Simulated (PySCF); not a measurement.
In(H)2(OH)(HOMe) (CH7InO2), SMILES CO.[OH][InH2] (of its parts, which are bonded in the computed structure), neutral, multiplicity 1. Atoms are numbered in the order given.

```xyz
11

In    -0.7023    -0.0399    -0.2348
H     -1.4952    -0.9139     1.0310
H     -0.8616    -0.1448    -1.9596
O      0.1051     1.7026     0.4783
H      0.3381     2.3076    -0.2390
C      2.3967    -0.3672     0.8934
O      1.4695    -1.0223     0.0167
H      2.3913    -0.8273     1.8954
H      2.0394     0.6696     0.9698
H      3.4149    -0.3994     0.4725
H      1.6110    -1.9778     0.0173
```

Geometry optimised at B3LYP-D3(BJ)/def2-SVP. The def2 effective core potentials stand for the cores of In; spin–orbit coupling is left out.

All values below come from ωB97X/def2-TZVP (PySCF).

ESP charges are fitted to the potential on shells at 1.4 to 2.0 van der Waals radii. Atomic charges (e):

| atom | Löwdin | ESP fit |
|---|---|---|
| In1 | ? | 0.69 |
| H2 | ? | -0.21 |
| H3 | ? | -0.23 |
| O4 | -0.39 | -0.76 |
| H5 | 0.14 | 0.37 |
| C6 | -0.33 | -0.02 |
| O7 | ? | -0.49 |
| H8 | ? | 0.08 |
| H9 | ? | 0.11 |
| H10 | ? | 0.06 |
| H11 | 0.19 | 0.41 |

Question: Fill in the missing entries. (An estimate is asked for; the answer gives what the named calculation found.)

Answer: 
- In1, Löwdin: 0.21
- H2, Löwdin: -0.10
- H3, Löwdin: -0.10
- O7, Löwdin: 0.04
- H8, Löwdin: 0.11
- H9, Löwdin: 0.13
- H10, Löwdin: 0.11
